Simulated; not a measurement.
`[CH3][Al]([Cl])[GaH2]` + `O[SiH3]` → `[CH3][Al]([Cl])[O][SiH3]` + `[GaH3]` at 400 K and 1 bar (cleavage of the Al–Ga bond).

Gas-phase electronic energies from the program, PBE0-D4/def2-TZVP geometries. CCSD(T)/CBS is the MP2 limit (def2-TZVPP, def2-QZVPP) plus CCSD(T) − MP2 in def2-TZVPP, frozen cores. For Ga outer-core shells are correlated without core-valence functions, which leaves a few kJ/mol of doubt a bond. Scalar relativity is left out up to krypton. Each species was taken in one conformer, which may not be the lowest.

```
                   species  CCSD(T)/CBS energy (Eh)  H − E (kJ/mol)  S (J/(mol·K))
   `[CH3][Al]([Cl])[GaH2]`              -2666.85860           168.7          426.0
                 `O[SiH3]`               -366.69042           120.0          276.4
`[CH3][Al]([Cl])[O][SiH3]`              -1107.89593           216.4          466.3
                  `[GaH3]`              -1925.70545            64.2          231.8
```

H − E and S are ideal-gas, rigid-rotor, harmonic terms from PBE0-D4/def2-TZVP, for one conformer and one mirror image of each species. 1 Eh = 2625.50 kJ/mol, R = 8.31446 J/(mol·K).

Question: By hand: ΔE, ΔH, ΔS and ΔG.

Answer: ΔE = (-1107.89593) + (-1925.70545) − (-2666.85860) − (-366.69042) = -0.05236 Eh = -137.5 kJ/mol. Δ(H − E) = 216.4 + 64.2 − 168.7 − 120.0 = -8.1, so ΔH = -145.6 kJ/mol. ΔS = 466.3 + 231.8 − 426.0 − 276.4 = -4.3 J/(mol·K). ΔG = -145.6 − 400 × (-4.3)/1000 = -143.9 kJ/mol.

Question: By hand: the equilibrium constant, and the temperature at which ΔG would vanish if ΔH and ΔS stayed fixed.

Answer: log₁₀ K = −ΔG/(RT ln 10) = 18.8. ΔG = 0 at ΔH/ΔS = 33860 K, far beyond where these terms or the molecules hold.

The number of gas molecules stays the same, so ΔS is small and ΔH decides. A doubt of 5 kJ/mol in ΔE shifts log₁₀ K by 0.7 here. Other conformers and mirror images would add mixing entropy, several J/(mol·K) or more a flexible species. Modes under 60 cm⁻¹, often nearly free rotors, make the harmonic entropy too high. These are equilibria of isolated gas molecules and say nothing of rates. Largest T1 diagnostic: 0.013 (customary marks: 0.02 for closed shells, 0.045 for open ones).

Wall times of runs on species here (4 to 11 atoms): PBE0-D4/def2-TZVPP single point (4 runs), 0.75 to 5.5 s each on 2 to 4 threads; MP2/def2-QZVPP single point (2 runs), 4.3 to 23 s each on 2 to 4 threads; PBE0-D4/def2-TZVP relaxation (4 runs), 2.3 s to 2.9 min each on 2 to 4 threads, plus one NVIDIA H100 GPU for one of the runs; PBE0-D4/def2-TZVP vibrational analysis (4 runs), 14 s to 3.7 min each on 2 to 4 threads, plus one NVIDIA H100 GPU for one of the runs. The processor was AMD EPYC 7R13 (where recorded). Some hosts and some GPUs were shared with other jobs. The program was a development build.
